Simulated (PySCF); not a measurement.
C2H3F2Ga, SMILES [F][Ga]([CH]=C)[F]. Atoms are numbered in the order given.

```xyz
8

Ga    -0.0427    -0.3203     0.0000
F     -0.9687    -1.8064     0.0000
F      1.6884    -0.6032     0.0000
C     -0.7587     1.4729     0.0000
C      0.0666     2.5296     0.0000
H     -1.8434     1.6235     0.0000
H     -0.3137     3.5582     0.0000
H      1.1562     2.4185     0.0000
```

Geometry optimised at B3LYP-D3(BJ)/def2-SVP. The values are those of a single conformer.

Computed with ωB97X/def2-TZVP (PySCF).

ESP charges are fitted to the potential on shells at 1.4 to 2.0 van der Waals radii. Atomic charges (e):

```json
[
 {"atom": "Ga1", "IAO": "1.27", "Mulliken": "0.83", "meta-Löwdin": "1.12", "ESP fit": "1.13", "Löwdin": "0.31"},
 {"atom": "F2", "IAO": "-0.53", "Mulliken": "-0.38", "meta-Löwdin": "-0.50", "ESP fit": "-0.46", "Löwdin": "-0.12"},
 {"atom": "F3", "IAO": "-0.54", "Mulliken": "-0.38", "meta-Löwdin": "-0.51", "ESP fit": "-0.45", "Löwdin": "-0.12"},
 {"atom": "C4", "IAO": "-0.45", "Mulliken": "-0.29", "meta-Löwdin": "-0.33", "ESP fit": "-0.54", "Löwdin": "-0.32"},
 {"atom": "C5", "IAO": "-0.23", "Mulliken": "-0.24", "meta-Löwdin": "-0.17", "ESP fit": "-0.21", "Löwdin": "-0.17"},
 {"atom": "H6", "IAO": "0.17", "Mulliken": "0.16", "meta-Löwdin": "0.14", "ESP fit": "0.21", "Löwdin": "0.15"},
 {"atom": "H7", "IAO": "0.16", "Mulliken": "0.14", "meta-Löwdin": "0.13", "ESP fit": "0.18", "Löwdin": "0.13"},
 {"atom": "H8", "IAO": "0.16", "Mulliken": "0.16", "meta-Löwdin": "0.13", "ESP fit": "0.14", "Löwdin": "0.14"}
]
```
